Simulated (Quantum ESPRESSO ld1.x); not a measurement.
Results of a calculation; reference values are marked as such.
All-electron atom: Es in [Hg] 5f11 6p4 7s2 6f2 (not the ground configuration). Code: ld1.x of Quantum ESPRESSO 7.5. Model: Dirac Kohn-Sham, Engel-Vosko exchange with Perdew-Wang LDA correlation, spin-unpolarised, spherical densities, point nucleus; open shells fill j = l - 1/2 first.

Spin-orbit splittings of the eigenvalues, e(l+1/2) - e(l-1/2), with zeta = 2 splitting/(2l+1) and mean radii in bohr:

[
 {"shell": "2p", "occ.": "6", "splitting (eV)": "5554", "zeta (eV)": "3703", "<r> j=l-1/2": "0.04024", "<r> j=l+1/2": "0.05149"},
 {"shell": "3p", "occ.": "6", "splitting (eV)": "1305", "zeta (eV)": "869.8", "<r> j=l-1/2": "0.1229", "<r> j=l+1/2": "0.1430"},
 {"shell": "3d", "occ.": "10", "splitting (eV)": "252.2", "zeta (eV)": "100.9", "<r> j=l-1/2": "0.1227", "<r> j=l+1/2": "0.1285"},
 {"shell": "4p", "occ.": "6", "splitting (eV)": "352.5", "zeta (eV)": "235.0", "<r> j=l-1/2": "0.2808", "<r> j=l+1/2": "0.3192"},
 {"shell": "4d", "occ.": "10", "splitting (eV)": "62.85", "zeta (eV)": "25.14", "<r> j=l-1/2": "0.3132", "<r> j=l+1/2": "0.3242"},
 {"shell": "4f", "occ.": "14", "splitting (eV)": "17.34", "zeta (eV)": "4.956", "<r> j=l-1/2": "0.3075", "<r> j=l+1/2": "0.3128"},
 {"shell": "5p", "occ.": "6", "splitting (eV)": "89.86", "zeta (eV)": "59.90", "<r> j=l-1/2": "0.5972", "<r> j=l+1/2": "0.6783"},
 {"shell": "5d", "occ.": "10", "splitting (eV)": "13.29", "zeta (eV)": "5.314", "<r> j=l-1/2": "0.7438", "<r> j=l+1/2": "0.7715"},
 {"shell": "5f", "occ.": "11", "splitting (eV)": "1.856", "zeta (eV)": "0.5302", "<r> j=l-1/2": "1.089", "<r> j=l+1/2": "1.122"},
 {"shell": "6p", "occ.": "4", "splitting (eV)": "14.70", "zeta (eV)": "9.802", "<r> j=l-1/2": "1.401", "<r> j=l+1/2": "1.646"},
 {"shell": "6f", "occ.": "2", "splitting (eV)": "0.004911", "zeta (eV)": "0.001403", "<r> j=l-1/2": "10.15", "<r> j=l+1/2": "10.22"}
]

Run time: the run behind this took 1.4 s of wall time on one thread (processor not recorded).
